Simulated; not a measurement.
Species: Es86+. Configuration: [Ne] 3s2 3p1. Method: scalar-relativistic Kohn-Sham, PBE, spin-polarised, spherical densities, finite nucleus; open shells are filled with parallel spins first (spin-orbit coupling, left out, can overturn this in heavy ions); Fermi nuclear charge, rms radius 5.85 fm (estimated from 0.836 A^(1/3) + 0.57 fm); computed with a radial shooting solver on a logarithmic mesh with Libxc functionals.

Normalised radial functions P(r) = r R(r), r in bohr:

```
   r/bohr * 3p up, o 3p down (the largest magnitude, 3.11, reaches the edge; | marks zero, & curves that meet)
0.0007009                             &
0.0007777                             &
0.0008699                             &
0.0009653                             &
 0.001071                             &
 0.001188                             &
 0.001329                             &
 0.001475                             &
 0.001637                             |&
 0.001831                             |&
 0.002031                             |&
 0.002254                             |&
 0.002521                             |&
 0.002797                             |&
 0.003104                             | &
 0.003444                             | &
 0.003852                             | &
 0.004274                             |  &
 0.004743                             |  &
 0.005305                             |  &
 0.005886                             |   &
 0.006531                             |    &
 0.007306                             |    &
 0.008106                             |     &
 0.008995                             |      &
 0.009981                             |       &
  0.01116                             |        &
  0.01239                             |         &
  0.01374                             |          &
  0.01537                             |            &
  0.01706                             |             &
  0.01893                             |              &
  0.02117                             |               &
  0.02349                             |                &
  0.02607                             |                &
  0.02892                             |                &
  0.03235                             |               &
   0.0359                             |              &
  0.03983                             |            &
  0.04455                             |         &
  0.04943                             |     &
  0.05485                             | &
  0.06135                          &  |
  0.06808                     &       |
  0.07554               &             |
  0.08382          &                  |
  0.09375      &                      |
    0.104   &                         |
   0.1154  &                          |
   0.1291  &                          |
   0.1433    &                        |
    0.159       &                     |
   0.1778           &                 |
   0.1973               &             |
   0.2189                   &         |
   0.2429                       &     |
   0.2717                         &   |
   0.3015                           & |
   0.3345                            &|
   0.3741                             &
   0.4151                             &
```

3p up: eigenvalue -12797.8 eV, 1 radial node at r = 0.0573 bohr, <r> = 0.127 bohr, 90 % of the charge inside 0.188 bohr. 3p down (empty): eigenvalue -12775.5 eV, 1 radial node at r = 0.0573 bohr, <r> = 0.127 bohr, 90 % of the charge inside 0.188 bohr.

The run behind this needed 0.14 s of wall time on one thread (processor not recorded).
